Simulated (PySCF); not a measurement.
Match the calculated data to a structure.

All candidates are C4H5BCl2.

- 1H NMR: chemical shifts (computed TMS as zero) by class: 7.47 (1 H), 6.67 (1 H), 6.12 (1 H), 5.81 (1 H), 5.71 (1 H) ppm [GIAO KT3/pcSseg-2]
- UV, first state: lowest singlet excitation: 4.57 eV (272 nm, f = 0.725) [TDDFT B3LYP/def2-SVPD]
- Valence photoelectron: vertical ionisation energy: 9.23 eV [ΔSCF B3LYP/def2-SVPD]
- NMR, other nuclei: isotropic shieldings of nuclei other than C and H, by class: 49 (1 B), 711 (2 Cl) ppm [GIAO KT3/pcSseg-2]
- Triplet: lowest triplet excitation (Tamm–Dancoff): 2.68 eV [TDA B3LYP/def2-SVPD]
- 13C NMR: chemical shifts (computed TMS as zero) by class: 155.8 (1 C), 139.6 (1 C), 130.7 (1 C), 128.9 (1 C) ppm [GIAO KT3/pcSseg-2]
- Polarisability: 105.2 au [B3LYP/def2-SVPD]
- Rotational structure: rotational constants A, B, C: 3.191, 0.788, 0.632 GHz [PBE0-D3(BJ)/def2-SVP]

The electronic properties come from PySCF, for the isolated species, density fitting. Levels stand in brackets. One conformer (not necessarily the lowest) at the PBE0-D3(BJ)/def2-SVP geometry, without solvent, vibrations or thermal averaging. NMR classes are plain means over equivalent atoms (diastereotopic ones count apart unless rotation or inversion swaps them), as if these changed places fast.

Problem. Which candidate is it?
A. `C=C/C=C/B(Cl)Cl`
B. `ClB(Cl)[C@]12C[C@H]1C2`
C. `CCC#CB(Cl)Cl`

Solution. A. It is `C=C/C=C/B(Cl)Cl`. Numbering: `[CH2:1]=[CH:2]/[CH:3]=[CH:4]/[B:5]([Cl:6])[Cl:7]`. 4 carbons fall into 4 classes; from least to most shielded: alkene CH carbon [C3] (155.8 ppm), alkene CH carbon [C2] (139.6 ppm), alkene CH carbon [C4] (130.7 ppm), terminal =CH2 carbon [C1] (128.9 ppm). Hydrogen classes from least to most shielded: 1 H on an alkene CH carbon, C3 (7.47 ppm), 1 H on an alkene CH carbon, C2 (6.67 ppm), 1 H on an alkene CH carbon, C4 (6.12 ppm), 1 H on a terminal =CH2 carbon, C1 (5.81 ppm), 1 H on a terminal =CH2 carbon, C1 (5.71 ppm). The other shieldings belong to: 49 ppm, three-coordinate boron [B5]; 711 ppm, chlorine bonded to B [Cl6/Cl7]. S1 is mainly HOMO→LUMO (weight 0.96); the largest Löwdin shares of the orbital it empties are 0.25 on an alkene CH carbon, 0.23 on the terminal =CH2 carbon, 0.17 on an alkene CH carbon and 0.15 on an alkene CH carbon, of the orbital it fills 0.20 on the three-coordinate boron, 0.18 on an alkene CH carbon, 0.17 on the terminal =CH2 carbon and 0.15 on an alkene CH carbon. The optimised geometry has point group Cs and is an asymmetric top.

The others, at the same levels:
- `ClB(Cl)[C@]12C[C@H]1C2` fails: it has 3 carbon classes against 4; its computed 13C shifts are 38.0 (2 C), 26.4 (1 C), 10.6 (1 C) ppm, 1H shifts are 2.28 (1 H), 2.18 (2 H), 0.99 (2 H) ppm and lowest singlet excitation is 5.58 eV (222 nm, f = 0.314) (against 4.57 eV).
- `CCC#CB(Cl)Cl` fails: its computed 13C shifts are 120.3 (1 C), 86.6 (1 C), 19.8 (1 C), 16.3 (1 C) ppm, 1H shifts are 2.69 (2 H), 1.20 (3 H) ppm and lowest singlet excitation is 4.22 eV (294 nm, f = 0.000) (against 4.57 eV).

Each candidate is one conformer, not necessarily the lowest. The conformers computed, where there is a choice (atom-mapped SMILES and torsion angles):
- `[CH2:1]=[CH:2]/[CH:3]=[CH:4]/[B:5]([Cl:6])[Cl:7]`: C1–C2–C3–C4 180°, C3–C4–B5–Cl6 -179°
- `[Cl:1][B:2]([Cl:3])[C@:4]12[CH2:5][C@H:6]1[CH2:7]2`: Cl1–B2–C4–C5 164°

Wall time of the runs with 12 atoms in the input: PBE0-D3(BJ)/def2-SVP geometry optimisation, 55 s; KT3/pcSseg-2 NMR shielding (3 runs), 58 s to 1.9 min each; TDDFT B3LYP/def2-SVPD (3 runs), 54 s to 4.4 min each. They ran on one thread of various Arm Neoverse processors. The times give a sense of scale, and aren't a controlled comparison. The hosts were shared with other jobs.
